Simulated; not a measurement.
Ga(H)2(F)(AsH3) (AsFGaH₅), SMILES [AsH3].[GaH2][F] (of its parts, which are bonded in the computed structure), neutral, multiplicity 1.

The structure is a stationary point at B3LYP-D3(BJ)/def2-SVP. The structure was generated by enumeration; whether it is a known compound was not checked.

Two levels are set side by side: PBE/def2-SVPD and CAM-B3LYP/def2-SVPD. Energy differences of separate SCF runs at the same geometry; the states with an electron removed or added have multiplicity 2 and 2. Differences are taken from unrounded values.

```tsv
quantity	CAM-B3LYP	PBE	PBE minus CAM-B3LYP
vertical ionisation energy (eV)	10.73	10.05	-0.68
vertical singlet–triplet gap (eV)	6.37	5.68	-0.69
```
